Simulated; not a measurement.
`NC(F)[SiH3]` + `C#CO` → `C#CO[SiH3]` + `NCF` at 400 K and 1 bar (ligand exchange at the Si–C bond).

Program: an electronic-structure code. Geometries: PBE0-D4/def2-TZVP. ΔE: electronic, gas phase. CCSD(T)/CBS adds triple-zeta CCSD(T) − MP2 to the extrapolated MP2 energy (def2 sets, frozen cores). This one scheme is used for every species. One conformer a species, not always the lowest.

| species | CCSD(T)/CBS energy (Eh) | H − E (kJ/mol) | S (J/(mol·K)) |
| --- | --- | --- | --- |
| `NC(F)[SiH3]` | -485.21820 | 217.4 | 342.9 |
| `C#CO` | -152.38380 | 102.4 | 264.4 |
| `C#CO[SiH3]` | -442.69805 | 153.1 | 334.2 |
| `NCF` | -194.94856 | 170.1 | 276.5 |

H − E and S are ideal-gas, rigid-rotor, harmonic terms from PBE0-D4/def2-TZVP, for one conformer and one mirror image of each species. 1 Eh = 2625.50 kJ/mol, R = 8.31446 J/(mol·K).

Problem. By hand: ΔE, ΔH, ΔS and ΔG.

Solution. ΔE = (-442.69805) + (-194.94856) − (-485.21820) − (-152.38380) = -0.04461 Eh = -117.1 kJ/mol. Δ(H − E) = 153.1 + 170.1 − 217.4 − 102.4 = 3.4, so ΔH = -113.7 kJ/mol. ΔS = 334.2 + 276.5 − 342.9 − 264.4 = 3.4 J/(mol·K). ΔG = -113.7 − 400 × (3.4)/1000 = -115.1 kJ/mol.

Problem. By hand: the equilibrium constant, and the temperature at which ΔG would vanish if ΔH and ΔS stayed fixed.

Solution. log₁₀ K = −ΔG/(RT ln 10) = 15.0. ΔH and −TΔS have one sign here, so there is no such temperature. One of them is within its doubt of zero, so this could turn.

The number of gas molecules stays the same, so ΔS is small and ΔH decides. A doubt of 5 kJ/mol in ΔE shifts log₁₀ K by 0.7 here. Other conformers and mirror images would add mixing entropy, several J/(mol·K) or more a flexible species. These are equilibria of isolated gas molecules and say nothing of rates. Largest T1 diagnostic: 0.013 (customary marks: 0.02 for closed shells, 0.045 for open ones).

Wall-clock times of runs on species here (5 to 10 atoms): PBE0-D4/def2-TZVP relaxation (4 runs), 3.5 to 31 s each; PBE0-D4/def2-TZVP vibrational analysis (4 runs), 10 s to 2.5 min each. They ran on 2 to 4 threads of Arm Neoverse V1 or Arm Neoverse V2. The hosts were shared with other jobs. The program was a development build.
